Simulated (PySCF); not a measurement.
# Correlation energy of Mo⁻ (molybdenum, charge -1)

[Kr] 4d5 5s2, high-spin 6S determinant. Computed with PySCF 2.14 in x2c-TZVPPall with one added diffuse shell each of s, p, d, f type (9s7p7d3f1g, 95 functions), with the spin-free X2C one-electron Hamiltonian (Gaussian nucleus). Frozen: [Kr]; 7 electrons correlated.

| level | correlation energy (mhartree) |
| --- | --- |
| CCSD | -119.10 |
| (T) | -6.35 |
| CCSD(T) | -125.45 |

Diagnostics: T1 = 0.11, D1 = 0.3960, largest double amplitude 0.102.

Question: Is a single reference adequate?

Answer: Not fully. T1 exceeds 0.03, a sign that the reference determinant is poor.
